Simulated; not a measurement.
The numbers below are computed, except where a source is named.
Task: Ionisation of the californium ion Cf3+, [Rn] 5f9, to Cf4+, [Rn] 5f8, under several functionals. Scalar-relativistic Kohn-Sham, spin-unpolarised, spherical densities, finite nucleus; a radial shooting solver on a logarithmic mesh with Libxc functionals. Known Delta-SCF values: Wu-Cohen GGA 40.870 eV. What does revPBE give, and what is its highest occupied eigenvalue?

Result: 40.787 eV by Delta-SCF; the 5f eigenvalue is -32.810 eV. NIST: 37.7 eV (semi-empirical).

Beside tabulated values, note that spin-unpolarised runs miss the spin-polarisation part of the exchange energy of open shells, and scalar-relativistic runs lack spin-orbit coupling.

Timing: 18 timed runs behind this needed 0.16 to 0.19 s of wall time each (median 0.19 s), on one thread (processor not recorded).
